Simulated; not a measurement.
The numbers below are computed, except where a source is named.
All-electron atom: Ag in [Kr] 4d10 5s1. Code: a radial shooting solver on a logarithmic mesh with Libxc functionals. Model: Dirac Kohn-Sham, PBE, spin-unpolarised, spherical densities, finite nucleus; Fermi nuclear charge, rms radius 4.5454 fm.

Spin-orbit splittings of the eigenvalues, e(l+1/2) - e(l-1/2), with zeta = 2 splitting/(2l+1) and mean radii in bohr:

| shell | occ. | splitting (eV) | zeta (eV) | <r> j=l-1/2 | <r> j=l+1/2 |
|---|---|---|---|---|---|
| 2p | 6 | 175.3 | 116.9 | 0.1141 | 0.1192 |
| 3p | 6 | 30.94 | 20.63 | 0.3600 | 0.3709 |
| 3d | 10 | 6.231 | 2.492 | 0.3437 | 0.3472 |
| 4p | 6 | 5.084 | 3.389 | 0.9797 | 1.011 |
| 4d | 10 | 0.5567 | 0.2227 | 1.403 | 1.429 |

Timing: the calculation behind this took 0.13 s on one thread (processor not recorded).
